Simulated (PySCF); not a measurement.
# Deuteron quadrupole couplings in `CC/C=N/[SiH2]P`

Species: C3H10NPSi.
Numbering: `[CH3:1][CH2:2]/[CH:3]=[N:4]/[SiH2:5][PH2:6]` (hydrogens: H7, H8, H9 on C1; H10, H11 on C2; H12 on C3; H13, H14 on Si5; H15, H16 on P6)

Cartesian coordinates in Å at the GFN2-xTB level; atoms count from 1:
```xyz
16
C3H10NPSi angstrom
C     -2.8847   -0.3585    0.5170
C     -1.7398    0.4777   -0.0532
C     -0.4803   -0.3198   -0.1272
N      0.5836    0.0671    0.4081
Si     2.1914   -0.5035    0.5219
P      3.3682    0.9271   -0.7480
H     -3.8035    0.2220    0.5331
H     -2.6547   -0.6701    1.5331
H     -3.0483   -1.2479   -0.0876
H     -1.5690    1.3642    0.5578
H     -1.9986    0.7978   -1.0670
H     -0.5671   -1.2688   -0.6724
H      2.5350   -1.8498    0.0392
H      2.4606   -0.3955    1.9562
H      3.0543    2.0461   -0.0024
H      4.5454    0.7208   -0.0527
```

Level: PBE0/pcSseg-1 (PySCF, non-relativistic); Q(2H) = 0.00286 b; rigid geometry, the same for H and D, with no vibrational averaging.

Problem. Rank these positions by the coupling χzz of a deuteron there, largest first.
A. H14 (Si–H hydrogen)
B. H16 (P–H hydrogen)
C. H10 (methylene hydrogen)
D. H8 (methyl hydrogen)
E. H12 (hydrogen on a C=N carbon)
F. H13 (Si–H hydrogen)

Solution. D (211 kHz), C (204 kHz), E (194 kHz), B (145 kHz), A (109 kHz), F (104 kHz).

Problem. What are Vzz, η and χzz (234.96 MHz × Q × Vzz) at all hydrogens?

Solution. 
| atom | bonded to | bond length (Å) | Vzz (au) | η | χzz (kHz) |
| --- | --- | --- | --- | --- | --- |
| H7 | C1 | 1.087 | 0.3162 | 0.02 | 212 |
| H8 | C1 | 1.087 | 0.3135 | 0.02 | 211 |
| H9 | C1 | 1.088 | 0.3138 | 0.03 | 211 |
| H10 | C2 | 1.090 | 0.3034 | 0.01 | 204 |
| H11 | C2 | 1.094 | 0.3007 | 0.02 | 202 |
| H12 | C3 | 1.098 | 0.2883 | 0.03 | 194 |
| H13 | Si5 | 1.471 | 0.1546 | 0.02 | 104 |
| H14 | Si5 | 1.463 | 0.1619 | 0.01 | 109 |
| H15 | P6 | 1.381 | 0.2176 | 0.06 | 146 |
| H16 | P6 | 1.383 | 0.2161 | 0.08 | 145 |

Problem. Average by the element that carries the hydrogen.

Solution. on C: 206 kHz over 6 positions, mean bond length 1.091 Å; on Si: 106 kHz over 2 positions, mean bond length 1.467 Å; on P: 146 kHz over 2 positions, mean bond length 1.382 Å.

Problem. How does χzz go with the bond length over the 6 C–H bonds?

Solution. A straight-line fit has a slope of -15.9 kHz for each 0.01 Å, with a correlation coefficient of -0.98, over lengths from 1.087 to 1.098 Å. The longer bonds have the smaller couplings here.

Problem. Give the 2H NMR doublet splittings at H11 for a magnetic field along the z, y and x axes of the gradient: 3χ/2, 3χ(1 + η)/4, 3χ(1 − η)/4.

Solution. With |χ| = 202.1 kHz and η = 0.021: 303, 155 and 148 kHz, to first order and without motion.

The structure is a single GFN2-xTB conformer in the gas phase; no vibrational or solvent corrections. GFN2-xTB bond lengths can be off by several hundredths of an ångström, more for odd bonds, and the gradients follow them. The small basis limits the accuracy of the gradients.

These values come from a run that also computed NMR shieldings. Hardware: Arm Neoverse V1, one thread, shared host with 32 logical CPUs at a one-minute load of 28. Cost: 23 s, 0.74 GiB resident at most.
